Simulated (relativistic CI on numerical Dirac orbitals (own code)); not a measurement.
## The 6d ions of charge 4+

Computed by Dirac-Coulomb-Breit CI, orbitals from a KLI potential per configuration, model QED (radiative potential, 1s self-energy scaled to tabulated hydrogen-like ionisation energies), valence Slater integrals scaled by 0.85 (own radial code, finite nucleus).

Each species is treated in one configuration, given outside its closed core, with all valence electrons in the open shell. Radial values are for the open shell of highest l, unscaled and averaged over j; ζ includes the Breit term. Labels give the leading LS character, summed over repeated terms.

| Ion | Configuration | Its lowest level | LS weight (%) | Next level | E (cm⁻¹) | ⟨r⟩ (bohr) | ⟨r²⟩ (bohr²) | g_J | g√(J(J+1)) |
| --- | --- | --- | --- | --- | --- | --- | --- | --- | --- |
| Db4+ | 6d | ²D3/2 | 100 | ²D5/2 | 10973 | 1.956 | 4.324 | 0.799 | 1.55 |
| Sg4+ | 6d² | ³F2 | 85 | ³F3 | 10942 | 1.889 | 4.034 | 0.722 | 1.77 |
| Bh4+ | 6d³ | ⁴F3/2 | 71 | ⁴F5/2 | 9509.3 | 1.824 | 3.763 | 0.555 | 1.07 |
| Hs4+ | 6d⁴ | J = 0 (mixed) | 48 | ⁵D1 | 10088 | 1.764 | 3.518 |  | 0.00 |
| Mt4+ | 6d⁵ | J = 5/2 (mixed) | 49 | J = 5/2 (mixed) | 13431 | 1.707 | 3.297 | 1.696 | 5.02 |
| Ds4+ | 6d⁶ | ⁵D4 | 54 | J = 2 (mixed) | 5711 | 1.655 | 3.098 | 1.348 | 6.03 |
| Rg4+ | 6d⁷ | ⁴F9/2 | 70 | J = 3/2 (mixed) | 9867.6 | 1.606 | 2.918 | 1.260 | 6.27 |
| Cn4+ | 6d⁸ | ³F4 | 91 | J = 2 (mixed) | 7334 | 1.561 | 2.755 | 1.228 | 5.49 |

Time and hardware: 8 timed runs behind this needed 0.18 to 0.19 s of wall time each (median 0.18 s), on one thread (processor not recorded).
